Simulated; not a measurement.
Compare A (`CSC[SiH3]`) with its isomer B (`C[SiH2]CS`).

Isolated molecules relaxed with PBE0-D4/def2-TZVP; ΔE leaves out vibrations. CBS: MP2 limit from def2 TZ/QZ plus the TZ coupled-cluster correction, frozen cores. DFT in def2-TZVPP. B3LYP here is the variant with VWN-RPA as its local correlation; programs differ in this. One conformer a species, not always the lowest.

A:

Z-matrix (Å, degrees):
```
C
S 1 1.797
H 1 1.091 2 107.1
H 1 1.092 2 111.1 3 -118.7
H 1 1.092 2 111.1 3 118.7
C 2 1.795 1 100.4 3 179.9
Si 6 1.882 2 110.7 1 179.5
H 6 1.095 2 110.3 1 59.3
H 6 1.095 2 110.4 1 -60.1
H 7 1.487 6 108.6 2 179.6
H 7 1.485 6 110.3 2 -60.8
H 7 1.485 6 110.4 2 60.1
```

B:

```xyz
12

C     0.6669   -1.1751   -1.0459
Si   -0.6322   -0.5487    0.1370
C    -0.5443    1.3219    0.3175
S     1.0415    1.8573    1.0171
H     1.6607   -0.8599   -0.7218
H     0.6499   -2.2658   -1.1002
H     0.4955   -0.7838   -2.0517
H    -0.4354   -1.1364    1.4930
H    -1.9957   -0.9274   -0.3359
H    -0.5931    1.7860   -0.6715
H    -1.3752    1.7214    0.9026
H     1.0612    1.0106    2.0600
```

Question: Which isomer does CCSD(T)/CBS put lower? Give the gap. (An estimate is asked.)

Answer: The calculation gave: B, by 11.5 kcal/mol.

Question: Give E(B) − E(A) in kcal/mol with r2SCAN-D4, LDA (SPW92), PBE0-D4, CCSD(T)/def2-TZVPP, B3LYP-D4, B3LYP, PBE-D4. (Estimate.)

Answer: Computed: r2SCAN-D4 -11.8, LDA (SPW92) -11.9, PBE0-D4 -11.6, CCSD(T)/def2-TZVPP -11.7, B3LYP-D4 -11.3, B3LYP -10.9, PBE-D4 -11.2. None reverses the order clearly.

Question: Does the order hold for the free energy at 298.15 K (harmonic terms from PBE0-D4)? (An estimate is asked.)

Answer: the program gave: Yes: G(B) − G(A) = -11.3 kcal/mol, for one conformer each. Modes under 60 cm⁻¹, often nearly free rotors, make the harmonic entropy too high.

Largest T1 diagnostic: 0.010.

In def2-TZVPP, CCSD(T) changes the Hartree–Fock value by −1.3 kcal/mol (the triples alone add +0.1 kcal/mol) and MP2 changes it by −1.2 kcal/mol. Leaving LDA and LC-ωPBE aside and taking each functional with its dispersion term where it has one, the values, not all of them listed here, spread over 1.7 kcal/mol, from B97M-V to revPBE-D4. LDA lies −0.9 kcal/mol from PBE without D4.

Wall-clock times of runs on species here (12 atoms): revPBE-D4/def2-TZVPP single point (2 runs), 1.8 to 2.1 s each; LC-wPBE/def2-TZVPP single point (2 runs), 2.4 to 2.6 s each; B3LYP-D4/def2-TZVPP single point (2 runs), 4.2 to 4.8 s each; r2SCAN-D4/def2-TZVPP single point (2 runs), 4.6 to 4.7 s each; PBE0-D4/def2-TZVP relaxation (2 runs), 16 to 19 s each; PBE0-D4/def2-TZVP vibrational analysis (2 runs), 2.1 to 2.2 min each. They ran on 4 threads of Arm Neoverse V2. The hosts were shared with other jobs. The program was a development build.
